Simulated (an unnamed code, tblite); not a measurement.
Cost and result up the ladder for cis-HfMe2(moe)2 (C₈H₂₀HfO₄) (33 atoms). Charge 0, multiplicity 1. Geometry: r2SCAN-D4/def2-SVP.

```
atom   x (Å)   y (Å)   z (Å)
 Hf1   0.577  -0.236  -0.966
  C2   1.673  -1.742  -2.200
  H3   2.765  -1.564  -2.180
  H4   1.359  -1.720  -3.261
  H5   1.512  -2.778  -1.841
  C6   2.048  -0.272   0.794
  H7   1.736   0.046   1.806
  H8   2.863   0.421   0.495
  H9   2.542  -1.257   0.913
 O10  -1.315  -0.569  -1.568
 C11  -2.271  -1.437  -1.073
 C12  -2.088  -1.550   0.432
 O13  -0.666  -1.567   0.650
 C14  -0.303  -2.068   1.930
 H15  -2.166  -2.445  -1.528
 H16  -3.304  -1.093  -1.287
 H17  -2.535  -2.472   0.845
 H18  -2.514  -0.678   0.967
 H19  -0.720  -1.433   2.733
 H20  -0.683  -3.097   2.051
 H21   0.790  -2.061   1.991
 O22   1.056   1.449  -1.885
 C23   0.504   2.712  -1.703
 C24   0.315   2.959  -0.216
 O25  -0.321   1.789   0.302
 C26  -0.575   1.854   1.689
 H27  -0.477   2.793  -2.215
 H28   1.158   3.505  -2.118
 H29  -0.311   3.850  -0.018
 H30   1.293   3.087   0.291
 H31   0.354   2.041   2.258
 H32  -1.308   2.650   1.917
 H33  -0.990   0.883   1.994
```

The unnamed code on 4 threads of Arm Neoverse V1 on a shared host; xTB runs through tblite. Times are rough, summed over both states, and most runs start from the orbitals of an earlier one. PBE0-D4/def2-SVP serves as the yardstick here, not as an exact answer. The other state is a doublet.

In the def2 sets Hf takes a core potential; there is no spin–orbit coupling. The xTB rows come from tblite. HOMO above LUMO, or a gap near zero within one spin, warns that the state may not be the lowest or that an electron is smeared out.

Raw xTB energies of ions are shifted by several eV.

| level | functions | wall time |
| --- | --- | --- |
| GFN2-xTB | 77 | – |
| GFN1-xTB | 97 | – |
| PBE-D4/def2-SVP | 300 | 31 s |
| PBE0-D4/def2-SVP | 300 | 98 s |

Estimate what each level gives for the vertical IE (eV).


```
           level  vertical IE (eV)  difference from PBE0-D4/def2-SVP (eV)                                     remarks
        GFN2-xTB             11.06                                   3.04                                           –
        GFN1-xTB             12.26                                   4.25                                           –
 PBE-D4/def2-SVP              7.49                                  -0.53  gap within one spin near zero (+1 doublet)
PBE0-D4/def2-SVP              8.02                                   0.00                                           –
```
